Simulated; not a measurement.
All-electron atom: Bk II in [Rn] 5f7 6d2 7s1 (not the ground configuration). Method: scalar-relativistic Kohn-Sham, PBE, spin-polarised, spherical densities, finite nucleus; open shells are filled with parallel spins first (spin-orbit coupling, left out, can overturn this in heavy ions); Fermi nuclear charge, rms radius 5.82 fm (estimated from 0.836 A^(1/3) + 0.57 fm); computed with a radial shooting solver on a logarithmic mesh with Libxc functionals.

Unscreened Slater integrals over Kohn-Sham orbitals (cm^-1). They are taken over the spin-up orbitals.

| integral | value |
|---|---|
| F0(6d,6d) | 77251 |
| F2(6d,6d) | 40417 |
| F4(6d,6d) | 26686 |
| F0(6d,7s) | 65771 |
| G2(6d,7s) | 25327 |
| F0(6d,5f) | 96871 |
| F2(6d,5f) | 29972 |
| F4(6d,5f) | 15495 |
| G1(6d,5f) | 15525 |
| G3(6d,5f) | 11907 |
| G5(6d,5f) | 9047.9 |
| F0(6d,6p) | 91681 |
| F2(6d,6p) | 42118 |
| G1(6d,6p) | 44943 |
| G3(6d,6p) | 28072 |
| F0(7s,7s) | 59604 |
| F0(7s,5f) | 75266 |
| G3(7s,5f) | 4183.8 |
| F0(7s,6p) | 72554 |
| G1(7s,6p) | 7580.2 |
| F0(5f,5f) | 176630 |
| F2(5f,5f) | 88036 |
| F4(5f,5f) | 57570 |
| F6(5f,5f) | 42298 |
| F0(5f,6p) | 138960 |
| F2(5f,6p) | 61093 |
| G2(5f,6p) | 39072 |
| G4(5f,6p) | 29063 |
| F0(6p,6p) | 122440 |
| F2(6p,6p) | 66858 |

Derived for the open shells (J is the average intra-shell exchange parameter used in DFT+U). 5f: F4/F2 = 0.654, F6/F2 = 0.480, J = (286 F2 + 195 F4 + 250 F6)/6435 = 7301 cm^-1. 6d: Racah B = F2/49 - 5 F4/441 = 522.3 cm^-1, C = 35 F4/441 = 2118 cm^-1, C/B = 4.06, F4/F2 = 0.660, J = (F2 + F4)/14 = 4793 cm^-1.

Timing: the calculation behind this took 0.49 s on one thread (processor not recorded).
